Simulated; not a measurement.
`C[Si](C)(C)[Si](C)(C)[Si](C)(C)[Si](C)(C)[Si](C)(C)[Si](C)(C)[Si](C)(C)C`, relaxed as a singlet with RKS PBE-D4/def2-SVP, starting from the GFN2-xTB geometry. Force threshold 0.03 eV/Å.

Single mean-field runs in def2-SVP are fitted with def2-universal-jkfit.

Start:

```xyz
71

C     0.419    5.464   -3.773
Si    0.698    4.211   -2.347
C     2.125    4.893   -1.270
C     1.315    2.580   -3.133
Si   -1.227    3.802   -1.047
C    -1.661    5.408   -0.081
C    -2.713    3.540   -2.233
Si   -1.171    1.922    0.410
C     0.619    1.827    1.092
C    -2.255    2.251    1.963
Si   -1.718   -0.230   -0.407
C    -3.617   -0.274   -0.707
C    -0.955   -0.380   -2.162
Si   -1.018   -2.162    0.805
C    -1.206   -1.758    2.673
C    -2.236   -3.621    0.501
Si    1.175   -3.005    0.498
C     1.251   -3.863   -1.217
C     2.347   -1.497    0.331
Si    2.065   -4.447    2.148
C     3.684   -5.359    1.669
C     2.424   -3.454    3.745
C     0.770   -5.790    2.579
H     1.326    5.638   -4.346
H    -0.340    5.107   -4.463
H     0.085    6.424   -3.389
H     1.843    5.822   -0.784
H     3.018    5.089   -1.857
H     2.395    4.186   -0.491
H     2.200    2.732   -3.744
H     1.567    1.852   -2.368
H     0.555    2.134   -3.767
H    -1.776    6.259   -0.747
H    -0.886    5.656    0.637
H    -2.591    5.298    0.469
H    -3.641    3.394   -1.688
H    -2.563    2.668   -2.861
H    -2.855    4.394   -2.890
H     0.729    1.040    1.831
H     0.913    2.759    1.564
H     1.330    1.628    0.297
H    -2.150    1.459    2.698
H    -3.306    2.319    1.702
H    -1.979    3.183    2.449
H    -3.939    0.540   -1.350
H    -3.926   -1.202   -1.179
H    -4.162   -0.187    0.228
H    -1.234   -1.312   -2.642
H    -1.280    0.428   -2.810
H     0.129   -0.346   -2.123
H    -2.204   -1.406    2.914
H    -1.016   -2.632    3.289
H    -0.506   -0.986    2.980
H    -3.256   -3.353    0.757
H    -1.971   -4.493    1.092
H    -2.230   -3.921   -0.542
H     0.605   -4.734   -1.253
H     2.257   -4.192   -1.459
H     0.932   -3.187   -2.005
H     3.363   -1.804    0.102
H     2.023   -0.827   -0.460
H     2.381   -0.922    1.251
H     3.541   -5.969    0.782
H     4.483   -4.654    1.455
H     4.031   -6.014    2.464
H     1.533   -2.940    4.091
H     2.768   -4.091    4.555
H     3.188   -2.701    3.576
H    -0.137   -5.345    2.976
H     0.494   -6.364    1.700
H     1.142   -6.490    3.321
```

| step | energy (eV) | largest force component (eV/Å) | SCF passes |
| --- | --- | --- | --- |
| 1 | -72442.9701 | 0.888 | 20 |
| 2 | -72443.6914 | 0.379 | 19 |
| 3 | -72443.8170 | 0.171 | 18 |
| 4 | -72443.8336 | 0.024 | 19 |
| 5 | -72443.8378 | 0.016 | 19 |

Force components are those of the run's own axes.

End:

Cartesian coordinates in Å:
```
C 0.313 5.283 -3.645
Si 0.707 4.014 -2.282
C 2.043 4.741 -1.141
C 1.380 2.432 -3.090
Si -1.257 3.620 -1.033
C -1.626 5.207 -0.032
C -2.727 3.304 -2.212
Si -0.995 1.828 0.487
C 0.786 1.829 1.174
C -2.192 2.116 1.950
Si -1.596 -0.227 -0.503
C -3.501 -0.228 -0.678
C -0.844 -0.474 -2.240
Si -0.988 -2.053 0.872
C -1.183 -1.605 2.718
C -2.177 -3.499 0.481
Si 1.198 -2.803 0.397
C 1.157 -3.750 -1.262
C 2.457 -1.375 0.255
Si 1.924 -4.268 2.100
C 3.517 -5.146 1.540
C 2.293 -3.284 3.684
C 0.598 -5.579 2.475
H 1.219 5.523 -4.241
H -0.460 4.897 -4.342
H -0.067 6.231 -3.210
H 1.693 5.679 -0.663
H 2.964 4.979 -1.716
H 2.318 4.031 -0.335
H 2.297 2.653 -3.676
H 1.640 1.669 -2.327
H 0.638 1.977 -3.778
H -1.746 6.084 -0.702
H -0.803 5.430 0.678
H -2.561 5.097 0.557
H -3.670 3.157 -1.646
H -2.560 2.402 -2.836
H -2.872 4.168 -2.894
H 0.917 1.036 1.939
H 1.017 2.805 1.649
H 1.532 1.653 0.374
H -2.106 1.308 2.706
H -3.245 2.150 1.603
H -1.969 3.081 2.452
H -3.846 0.608 -1.321
H -3.850 -1.179 -1.132
H -3.991 -0.124 0.311
H -1.185 -1.439 -2.671
H -1.155 0.337 -2.930
H 0.263 -0.486 -2.209
H -2.209 -1.237 2.929
H -1.003 -2.493 3.358
H -0.468 -0.814 3.023
H -3.226 -3.218 0.708
H -1.925 -4.400 1.079
H -2.124 -3.777 -0.591
H 0.457 -4.608 -1.213
H 2.164 -4.147 -1.511
H 0.833 -3.091 -2.094
H 3.467 -1.771 0.018
H 2.173 -0.663 -0.549
H 2.529 -0.803 1.202
H 3.341 -5.749 0.625
H 4.318 -4.413 1.313
H 3.895 -5.829 2.330
H 1.390 -2.757 4.054
H 2.652 -3.956 4.493
H 3.080 -2.522 3.505
H -0.327 -5.113 2.873
H 0.325 -6.150 1.564
H 0.964 -6.304 3.232
```

By distances, no bond broke or formed. The bond that changes most is C23–H71, from 1.09 to 1.11 Å (atoms count from 1).

The force fell under the threshold at step 4, but the optimiser went on and released 0.004 eV more. No frequencies were taken in this run, so the end may be a saddle point.

It took 38 s on 2 threads of AMD EPYC 7R13 on a shared host and a share (18 GiB) of an NVIDIA H100 80GB HBM3, peak host memory 1.1 GiB.
